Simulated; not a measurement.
Calculated with an electronic-structure code (gas phase, PBE0-D4/def2-TZVP geometries, no zero-point term in ΔE). CCSD(T)/CBS adds triple-zeta CCSD(T) − MP2 to the extrapolated MP2 energy (def2 sets, frozen cores). Functionals use def2-TZVPP. B3LYP here is the variant with VWN-RPA as its local correlation; programs differ in this. def2 core potentials past Kr. For Sn outer-core shells are correlated without core-valence functions, which leaves a few kJ/mol of doubt a bond. Each species was taken in one conformer, which may not be the lowest.

Consider the redistribution: `CC[SiH2][SnH3]` + `[CH3][AlH][Cl]` → `Cl[SiH2][SnH3]` + `C[CH2][AlH][CH3]`.

```csv
level,ΔE (kJ/mol),difference from CCSD(T)/CBS
PBE-D4,88.3,-5.8
r2SCAN-D4,92.9,-1.2
PBE0-D4,91.1,-3.0
B3LYP-D4,90.9,-3.2
ωB97X-V,91.4,-2.7
ωB97M-V,91.0,-3.1
B2PLYP,91.4,-2.7
PBE,86.4,-7.7
r2SCAN,92.3,-1.8
PBE0,89.4,-4.7
B3LYP,88.0,-6.1
HF/def2-TZVPP,94.1,0.0
MP2/def2-TZVPP,96.4,2.3
SCS-MP2/def2-TZVPP,94.4,0.3
CCSD/def2-TZVPP,95.0,0.9
CCSD(T)/def2-TZVPP,95.2,1.1
HF/def2-QZVPP,93.5,-0.6
MP2/def2-QZVPP,95.5,1.4
SCS-MP2/def2-QZVPP,93.8,-0.3
HF/CBS(def2),93.4,-0.7
MP2/CBS(def2),95.3,1.2
CCSD/CBS(def2),94.0,-0.1
CCSD(T)/CBS,94.1,0
```

Largest T1 diagnostic among the species: 0.012.

CCSD(T)/CBS has its own doubt, a few kJ/mol and more with outer-core shells, so smaller differences from it don't rank the levels.

Wall times of runs on species here (7 to 14 atoms): PBE-D4/def2-TZVPP single point (4 runs), 2 to 3.2 s each on 2 to 4 threads, plus one NVIDIA H100 GPU for one of the runs; PBE0-D4/def2-TZVP vibrational analysis (3 runs), 58 s to 2.3 min each on 2 to 4 threads. They ran on various AMD EPYC, Arm Neoverse and Intel Xeon processors (where recorded). Some hosts and some GPUs were shared, so the times are rough. The program was a development build.
